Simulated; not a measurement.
Ideal-gas functions of CHFO2Si (`O=C1O[SiH]1F`) at 500 K and 1 bar, from a frequency run at PBE0-D4/def2-TZVP.

Molar mass 92.1 g/mol, point group C1 (symmetry number 1), electronic degeneracy 1, moments of inertia 41.466, 185.979, 199.19 u Å². Harmonic wavenumbers (cm⁻¹, unscaled): 169, 277, 434, 469, 536, 727, 736, 841, 963, 1076, 1969, 2294.

Use S(trans) = R[1.5 ln M + 2.5 ln T − 1.1517]; rotational temperatures θ = 24.2544 K / I; S(rot) = R[ln(√π/σ · √(T³/θAθBθC)) + 1.5]; for each mode x = 1.438777 ν̃/T, S = R[x/(eˣ − 1) − ln(1 − e⁻ˣ)] and H = RT x/(eˣ − 1); 1 cm⁻¹ = 0.0119627 kJ/mol; R = 8.31446 J/(mol·K).

**Question.** By hand: the entropy, in J/(mol·K).

**Answer.** Translation 176.0. Rotation: θ = 0.5849, 0.1304, 0.1218 K, giving 114.2. Vibration, mode by mode: 14.39, 10.42, 6.99, 6.43, 5.49, 3.54, 3.47, 2.74, 2.08, 1.60, 0.19, 0.09, in all 57.4. Electronic 0.0. Sum 347.6 J/(mol·K).

**Question.** By hand: H − E and G − E in kJ/mol, counted from the electronic energy.

**Answer.** Zero-point energy ½ × 10491 × 0.0119627 = 62.8; thermal vibration 16.7; translation, rotation and pV give 4 RT = 16.6. H − E = 96.1 kJ/mol, and G − E = 96.1 − 500 × 347.6/1000 = -77.7 kJ/mol.

Vibration gives 17 % of the entropy. The sum counts one conformer and one mirror image; others add a mixing term.

Wall times of runs on this molecule (6 atoms): PBE0-D4/def2-TZVP relaxation, 39 s; PBE0-D4/def2-TZVP vibrational analysis, 88 s. They ran on 2 threads of Arm Neoverse V1. The hosts were shared with other jobs. The program was a development build.
